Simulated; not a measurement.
Reactions of `C[SiH2][Al]([F])[F]`.

Isolated molecules relaxed with PBE0-D4/def2-TZVP; ΔE leaves out vibrations. CCSD(T)/CBS adds triple-zeta CCSD(T) − MP2 to the extrapolated MP2 energy (def2 sets, frozen cores). This one scheme is used for every species. DFT in def2-TZVPP. One conformer a species, not always the lowest.

```csv
reaction,CCSD/CBS(def2) (kcal/mol),PBE-D4 (kcal/mol),CCSD(T)/CBS(def2) (kcal/mol)
`C[SiH2][Al]([F])[F]` + H₂ → `C[SiH2][AlH][F]` + H–F,41.8,41.1,42.2
`C[SiH2][Al]([F])[F]` → `[CH3][Al]([F])[F]` + `[SiH2]`,54.5,59.4,55.7
`C[SiH2][Al]([F])[F]` + H–F → `C[SiH2]F` + `[F][AlH][F]`,-32.0,-25.5,-31.0
`C[SiH2][Al]([F])[F]` + `O[SiH3]` → `[F][Al]([F])[O][SiH3]` + `C[SiH3]`,-36.0,-27.7,-35.0
`C[SiH2][Al]([F])[F]` + H₂ → `[F][Al]([F])[SiH3]` + CH₄,-8.1,-6.5,-7.2
`C[SiH2][Al]([F])[F]` + HCl → `C[SiH2][Al]([F])[Cl]` + H–F,5.2,4.6,4.9
`C[SiH2][Al]([F])[F]` + BH₃ → `B[SiH2]C` + `[F][AlH][F]`,6.0,7.0,6.2
`C[SiH2][Al]([F])[F]` + `OB(O)S` → `C[SiH2]SB(O)O` + `[F][AlH][F]`,-15.5,-12.4,-15.8
`C[SiH2][Al]([F])[F]` + H₂O → `[OH][Al]([F])[F]` + `C[SiH3]`,-29.7,-23.7,-29.0
`C[SiH2][Al]([F])[F]` + `CCO` → `CC[O][Al]([F])[F]` + `C[SiH3]`,-29.4,-22.9,-28.8
```

Largest T1 diagnostic: 0.014, for `[SiH2]`.

Wall times of runs on species here: PBE0-D4/def2-TZVP vibrational analysis (20 runs), 0.15 s to 2.8 min each. They ran on 2 to 4 threads of various AMD EPYC and Arm Neoverse processors (where recorded). Some shared hosts; development build.
